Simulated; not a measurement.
`COC(F)C(F)F` → `F[C]F` + `COCF`  (formal loss of a carbene)

Computed with an electronic-structure code on PBE0-D4/def2-TZVP structures; ΔE is electronic, products minus reactants. CCSD(T)/CBS is the MP2 limit (def2-TZVPP, def2-QZVPP) plus CCSD(T) − MP2 in def2-TZVPP, frozen cores. This one scheme is used for every species. DFT in def2-TZVPP. B3LYP here is the variant with VWN-RPA as its local correlation; programs differ in this. HSE06 is defined as in plane-wave codes. One conformer a species, not always the lowest.

```csv
level,ΔE (kJ/mol),difference from CCSD(T)/CBS
BLYP-D4,226.1,-22.4
BLYP,211.0,-37.5
r2SCAN,258.7,10.2
B3LYP,232.3,-16.2
HSE06,258.9,10.4
LC-ωPBE,259.9,11.4
CCSD/def2-SVP,254.6,6.1
SCS-MP2/def2-TZVPP,249.5,1.0
MP2/def2-QZVPP,263.7,15.2
MP2/CBS(def2),266.5,18.0
CCSD(T)/CBS,248.5,0
```

Largest T1 diagnostic among the species: 0.017.

From r2SCAN to r2SCAN0 (25 % exact exchange), in def2-TZVPP and without D4, ΔE moves by +8.8 kJ/mol. In def2-TZVPP, CCSD(T) changes the Hartree–Fock value by +23.4 kJ/mol (the triples alone add −0.9 kJ/mol) and MP2 changes it by +41.3 kJ/mol.

CCSD(T)/CBS has its own doubt, a few kJ/mol and more with outer-core shells, so smaller differences from it don't rank the levels.

Wall-clock times of runs on species here (3 to 12 atoms): BLYP-D4/def2-TZVPP single point (3 runs), 0.61 to 1.4 s each; PBE0-D4/def2-TZVP vibrational analysis (3 runs), 4.8 s to 2.2 min each. They ran on 2 to 8 threads of various AMD EPYC and Arm Neoverse processors. The hosts were shared, so the times are rough. The program was a development build.
